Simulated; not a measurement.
Species: Lv XCVIII. Configuration: [Ar] 3d1 (not the ground configuration).

Calculated with a radial shooting solver on a logarithmic mesh with Libxc functionals: scalar-relativistic Kohn-Sham, r2SCAN, spin-unpolarised, spherical densities, finite nucleus; meta-GGA in the generalised Kohn-Sham scheme; Fermi nuclear charge, rms radius 6.12 fm (estimated from 0.836 A^(1/3) + 0.57 fm).

Energy parts (Ry):
| part | energy |
|---|---|
| total | -76367.8593 |
| kinetic | 113266.0227 |
| electron-nucleus | -194779.4737 |
| Hartree | 5850.9708 |
| exchange-correlation | -705.3791 |

Orbitals (lengths in bohr, moments of r in powers of bohr; r(max) is where P^2 peaks):
[
 {"orbital": "1s", "occ.": "2", "eigenvalue (Ry)": "-16322.75", "<r^2>": "0.0001232", "r(max)": "0.004744", "<r>": "0.009129", "<r^4>": "4.912e-08"},
 {"orbital": "2s", "occ.": "2", "eigenvalue (Ry)": "-3947.150", "<r^2>": "0.001763", "r(max)": "0.03178", "<r>": "0.03821", "<r^4>": "5.662e-06"},
 {"orbital": "2p", "occ.": "6", "eigenvalue (Ry)": "-3072.239", "<r^2>": "0.001905", "r(max)": "0.03018", "<r>": "0.03930", "<r^4>": "7.341e-06"},
 {"orbital": "3s", "occ.": "2", "eigenvalue (Ry)": "-1516.032", "<r^2>": "0.01081", "r(max)": "0.09081", "<r>": "0.09700", "<r^4>": "0.0001757"},
 {"orbital": "3p", "occ.": "6", "eigenvalue (Ry)": "-1271.585", "<r^2>": "0.01290", "r(max)": "0.09915", "<r>": "0.1054", "<r^4>": "0.0002554"},
 {"orbital": "3d", "occ.": "1", "eigenvalue (Ry)": "-1152.271", "<r^2>": "0.01067", "r(max)": "0.08124", "<r>": "0.09612", "<r^4>": "0.0001892"}
]

The highest occupied level is 3d at -15677.4 eV. The electron density at the nucleus is 5.857e+07 e/bohr^3 (large components only). The density falls to 0.001 e/bohr^3 at r = 0.36 bohr. Summed over all electrons, <r^2> = 0.1249 bohr^2, which gives a Langevin (diamagnetic) susceptibility term of -0.0989 x 10^-6 cm^3/mol.

Run on one thread of a shared host, so times are rough (Arm Neoverse N1): 0.09 s of CPU time, 0.09 s wall, 9 iterations on 2189 mesh points.
